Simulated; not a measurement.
The numbers below are computed, except where a source is named.
Species: the palladium ion Pd3+. Configuration: [Kr] 4d7. Level of theory: Dirac Kohn-Sham, PBEsol, spin-unpolarised, spherical densities, finite nucleus; open shells are shared between the two j in proportion to 2j + 1; Fermi nuclear charge, rms radius 4.5318 fm (a radial shooting solver on a logarithmic mesh with Libxc functionals).

Unscreened Slater integrals over Kohn-Sham orbitals (hartree). Large and small components are both included.

F0(4d5/2,4d5/2): 0.69072
F2(4d5/2,4d5/2): 0.34714
F4(4d5/2,4d5/2): 0.22782
F0(4d5/2,4d3/2): 0.69416
F2(4d5/2,4d3/2): 0.34881
G2(4d5/2,4d3/2): 0.34864
G4(4d5/2,4d3/2): 0.22883
F0(4d5/2,4p3/2): 0.76561
F2(4d5/2,4p3/2): 0.38076
G1(4d5/2,4p3/2): 0.48026
G3(4d5/2,4p3/2): 0.29423
F0(4d5/2,4p1/2): 0.77371
G3(4d5/2,4p1/2): 0.29175
F0(4d3/2,4d3/2): 0.69765
F2(4d3/2,4d3/2): 0.35056
F0(4d3/2,4p3/2): 0.77034
F2(4d3/2,4p3/2): 0.38419
G1(4d3/2,4p3/2): 0.48558
G3(4d3/2,4p3/2): 0.29761
F0(4d3/2,4p1/2): 0.77862
G1(4d3/2,4p1/2): 0.48287
F0(4p3/2,4p3/2): 0.87075
F2(4p3/2,4p3/2): 0.45698
F0(4p3/2,4p1/2): 0.88296
G2(4p3/2,4p1/2): 0.46208
F0(4p1/2,4p1/2): 0.89586

Time and hardware: the calculation behind this took 0.12 s of wall time on one thread (processor not recorded).
